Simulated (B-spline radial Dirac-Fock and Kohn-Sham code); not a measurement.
## The In-like isoelectronic sequence (49 electrons), Z = 75 to 90

The computed values come from a radial finite-basis atomic code: Dirac-Fock (average of configuration) total-energy differences with a finite nucleus, the Breit interaction including its frequency dependence, and self-energy and vacuum-polarisation corrections. Binding energies in eV, tabulated ground configurations ([Kr] 4d10 4f3 throughout). Electron correlation is not included.

```
  ion        1s      3s   3d5/2   4p3/2  outermost level  NIST ionisation energy
Re²⁶⁺   72547.1  3820.0  2763.2  1244.1       833.0 (4f)                860 ± 40
Os²⁷⁺   74796.7  3991.1  2894.1  1313.9       891.1 (4f)                920 ± 50
Ir²⁸⁺   77091.7  4166.7  3028.0  1385.5       950.8 (4f)                980 ± 50
Pt²⁹⁺   79431.9  4347.0  3164.9  1458.9      1012.3 (4f)               1040 ± 50
Au³⁰⁺   81818.7  4532.0  3304.8  1534.2      1075.5 (4f)               1100 ± 50
Hg³¹⁺   84252.4  4721.8  3447.7  1611.3      1140.5 (4f)               1160 ± 60
Tl³²⁺   86734.4  4916.4  3593.6  1690.3      1207.1 (4f)               1230 ± 60
Pb³³⁺   89265.1  5115.9  3742.6  1771.1      1275.5 (4f)               1300 ± 60
Bi³⁴⁺   91845.6  5320.4  3894.5  1853.7      1345.7 (4f)               1380 ± 70
Po³⁵⁺   94476.3  5530.0  4049.5  1938.2      1417.5 (4f)               1440 ± 70
At³⁶⁺   97160.2  5744.8  4207.4  2024.6      1491.1 (4f)               1510 ± 70
Rn³⁷⁺         ?       ?       ?       ?                ?                       ?
Fr³⁸⁺  102682.0  6190.0  4532.3  2202.9      1643.4 (4f)               1670 ± 90
Ra³⁹⁺  105525.8  6420.8  4699.3  2294.8      1722.1 (4f)               1750 ± 90
Ac⁴⁰⁺  108428.5  6657.2  4869.2  2388.6      1802.6 (4f)               1820 ± 90
Th⁴¹⁺  111382.3  6899.1  5042.2  2484.3      1884.7 (4f)              1910 ± 100
```

Q: Fill in the row of Rn³⁷⁺.

A: 1s 99892.3, 3s 5964.6, 3d5/2 4368.4, 4p3/2 2112.8, outermost 1566.4 (4f), NIST 1590 ± 70 eV.

NIST's values are for the lowest levels; a dash marks a value that is missing or belongs to another shell. Their kind here: theoretical. Where a p, d or f shell is open in either ion the computed value averages over both j values and all terms, while the table refers to the lowest levels; that difference holds spin-orbit splitting (largest in heavy or highly charged ions), term energies where several electrons share open shells, and correlation, and it can reach 10 % or more.
